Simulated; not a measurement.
Species: Mc I. Configuration: [Rn] 5f14 6d10 7s2 7p3 (a chosen configuration; the ground configuration is not known). Method: non-relativistic Kohn-Sham, exchange-only PBE, spin-polarised, spherical densities, point nucleus; open shells are filled with parallel spins first (spin-orbit coupling, left out, can overturn this in heavy ions); relativity is left out, which matters for an element this heavy; computed with a radial shooting solver on a logarithmic mesh with Libxc functionals.

Unscreened Slater integrals over Kohn-Sham orbitals (cm^-1). They are taken over the spin-up orbitals.

integral,value
"F0(7p,7p)",58027
"F2(7p,7p)",31376
"F0(7p,7s)",63668
"G1(7p,7s)",41693
"F0(7p,6d)",72426
"F2(7p,6d)",20998
"G1(7p,6d)",6346.1
"G3(7p,6d)",5671.0
"F0(7p,6p)",73700
"F2(7p,6p)",16592
"G0(7p,6p)",2345.4
"G2(7p,6p)",3298.0
"F0(7s,7s)",71784
"F0(7s,6d)",86705
"G2(7s,6d)",12112
"F0(7s,6p)",88914
"G1(7s,6p)",5222.7
"F0(6d,6d)",138500
"F2(6d,6d)",74602
"F4(6d,6d)",50613
"F0(6d,6p)",151250
"F2(6d,6p)",79759
"G1(6d,6p)",97985
"G3(6d,6p)",61966
"F0(6p,6p)",169220
"F2(6p,6p)",93212

Derived for the open shells (J is the average intra-shell exchange parameter used in DFT+U). 7p: J = F2/5 = 6275 cm^-1.

Cost: the run behind this took 0.4 s on one thread (processor not recorded).
